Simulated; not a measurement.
Gas-phase electronic energies from the program, PBE0-D4/def2-TZVP geometries. CBS: MP2 limit from def2 TZ/QZ plus the TZ coupled-cluster correction, frozen cores. This one scheme is used for every species. DFT in def2-TZVPP. For Ge outer-core shells are correlated without core-valence functions, which leaves a few kJ/mol of doubt a bond. Scalar relativity is left out up to krypton. Each species was taken in one conformer, which may not be the lowest.

Consider the hydrogenolysis of a Ge–C bond: `C[CH2][Ge][NH2]` + H₂ → `[NH2][GeH]` + `CC`.

Problem. Is it downhill or uphill in electronic energy at CCSD(T)/CBS, and by how much? (Best estimate.)

Solution. Computed: Downhill: ΔE = -8.0 kcal/mol.

Problem. What do these levels give: PBE-D4, BLYP-D4, r2SCANh-D4, CAM-B3LYP-D4, ωB97X-V, BLYP, BHLYP, LC-ωPBE, RPA@PBE/def2-TZVPP, CCSD(T)/def2-SVP, CCSD/def2-TZVPP, MP2/CBS(def2)? (Estimate.)

Solution. Computed: PBE-D4 -8.6, BLYP-D4 -8.6, r2SCANh-D4 -9.5, CAM-B3LYP-D4 -11.1, ωB97X-V -10.3, BLYP -12.5, BHLYP -13.9, LC-ωPBE -11.6, RPA@PBE/def2-TZVPP -9.2, CCSD(T)/def2-SVP -13.0, CCSD/def2-TZVPP -10.3, MP2/CBS(def2) -5.8 kcal/mol.

Largest T1 diagnostic among the species: 0.015.

From PBE to PBE0 (25 % exact exchange), in def2-TZVPP and without D4, ΔE moves by −0.9 kcal/mol. At CCSD(T), def2-SVP lies −5.0 kcal/mol from the extrapolated value and def2-TZVPP −0.9 kcal/mol.

Wall-clock times of runs on species here (2 to 11 atoms): BLYP-D4/def2-TZVPP single point (4 runs), 0.1 to 1.2 s each; PBE0-D4/def2-TZVP vibrational analysis (4 runs), 0.15 to 84 s each. They ran on 2 to 4 threads of Intel Xeon 6975P-C (where recorded). Some hosts were shared, so the times are rough. The program was a development build.
